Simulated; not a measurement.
Results of a calculation; reference values are marked as such.
The protactinium ion Pa3+, 88 electrons, occupied as [Hg] 5f4 6p4 (not the ground configuration).

Code: a radial shooting solver on a logarithmic mesh with Libxc functionals. Model: scalar-relativistic Kohn-Sham, LDA (Slater exchange, Perdew-Wang correlation), spin-polarised, spherical densities, point nucleus; open shells are filled with parallel spins first (spin-orbit coupling, left out, can overturn this in heavy ions).

Energy parts (hartree):
total: -27189.5675
kinetic: 31863.9305
electron-nucleus: -68688.1249
Hartree: 10083.5140
exchange-correlation: -448.8871

Orbitals (lengths in bohr, moments of r in powers of bohr):
| orbital | occ. | eigenvalue (hartree) | <r> |
|---|---|---|---|
| 1s up | 1 | -4152.323 | 0.01387 |
| 1s down | 1 | -4152.320 | 0.01387 |
| 2s up | 1 | -773.7373 | 0.05825 |
| 2s down | 1 | -773.7353 | 0.05825 |
| 2p up | 3 | -645.1701 | 0.05414 |
| 2p down | 3 | -645.1676 | 0.05414 |
| 3s up | 1 | -195.0846 | 0.1503 |
| 3s down | 1 | -195.0726 | 0.1503 |
| 3p up | 3 | -159.3168 | 0.1543 |
| 3p down | 3 | -159.3042 | 0.1543 |
| 3d up | 5 | -127.8151 | 0.1403 |
| 3d down | 5 | -127.8048 | 0.1403 |
| 4s up | 1 | -49.81238 | 0.3260 |
| 4s down | 1 | -49.80173 | 0.3260 |
| 4p up | 3 | -38.12770 | 0.3509 |
| 4p down | 3 | -38.11751 | 0.3509 |
| 4d up | 5 | -26.21642 | 0.3645 |
| 4d down | 5 | -26.20540 | 0.3644 |
| 4f up | 7 | -13.51483 | 0.3624 |
| 4f down | 7 | -13.50046 | 0.3622 |
| 5s up | 1 | -11.52948 | 0.6823 |
| 5s down | 1 | -11.48542 | 0.6812 |
| 5p up | 3 | -7.94383 | 0.7700 |
| 5p down | 3 | -7.88709 | 0.7680 |
| 5d up | 5 | -4.15365 | 0.9136 |
| 5d down | 5 | -4.07771 | 0.9087 |
| 5f up | 4 | -0.87686 | 1.547 |
| 5f down | 0 | -0.77065 | 1.576 |
| 6s up | 1 | -2.49980 | 1.514 |
| 6s down | 1 | -2.37698 | 1.516 |
| 6p up | 3 | -1.64595 | 1.838 |
| 6p down | 1 | -1.52987 | 1.862 |

The highest occupied level is 5f up at -23.861 eV. Spin moment in Bohr magnetons: 6.

The calculation behind this took 0.38 s on one thread (processor not recorded).
